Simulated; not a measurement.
Results of a calculation; reference values are marked as such.
No+, 101 electrons, occupied as [Xe] 4f14 5d10 5f14 6s1 6p6 7s1 6f1 (not the ground configuration).

Level of theory: scalar-relativistic Kohn-Sham, SCAN, spin-unpolarised, spherical densities, finite nucleus; meta-GGA in the generalised Kohn-Sham scheme; Fermi nuclear charge, rms radius 5.9 fm (estimated from 0.836 A^(1/3) + 0.57 fm) (a radial shooting solver on a logarithmic mesh with Libxc functionals).

Energy parts (Ry):
part                        energy
total                  -73088.1589
kinetic                 90326.1815
electron-nucleus      -188960.5533
Hartree                 26690.7848
exchange-correlation    -1144.5719

Orbitals (lengths in bohr, moments of r in powers of bohr; <r^-3> diverges for s and p1/2; r(max) is where P^2 peaks):
| orbital | occ. | eigenvalue (Ry) | r(max) | <r^-3> |
|---|---|---|---|---|
| 1s | 2 | -11032.71 | 0.006631 | - |
| 2s | 2 | -2153.564 | 0.04081 | - |
| 2p | 6 | -1714.188 | 0.03612 | 74780 |
| 3s | 2 | -563.0635 | 0.1165 | - |
| 3p | 6 | -443.5350 | 0.1220 | 18920 |
| 3d | 10 | -355.7953 | 0.1005 | 1884 |
| 4s | 2 | -153.1095 | 0.2584 | - |
| 4p | 6 | -114.1564 | 0.2812 | 5252 |
| 4d | 10 | -80.55430 | 0.2837 | 486.8 |
| 4f | 14 | -47.10976 | 0.2424 | 112.6 |
| 5s | 2 | -36.40071 | 0.5239 | - |
| 5p | 6 | -23.89804 | 0.5892 | 1365 |
| 5d | 10 | -12.26125 | 0.6539 | 107.7 |
| 5f | 14 | -1.72537 | 0.7830 | 13.63 |
| 6s | 1 | -5.95064 | 1.098 | - |
| 6p | 6 | -3.12244 | 1.342 | 198.8 |
| 6f | 1 | -0.17650 | 7.554 | 0.03835 |
| 7s | 1 | -1.05447 | 2.724 | - |

The highest occupied level is 6f at -2.401 eV. Summed over all electrons, <r^2> = 138.2 bohr^2, which gives a Langevin (diamagnetic) susceptibility term of -109 x 10^-6 cm^3/mol. The electron density at the nucleus is 1.635e+07 e/bohr^3 (large components only). The density falls to 0.001 e/bohr^3 at r = 4.24 bohr.

Run on one thread of a shared host, so times are rough (Arm Neoverse V2): 0.16 s of CPU time, 0.16 s wall, 12 iterations on 2398 mesh points.
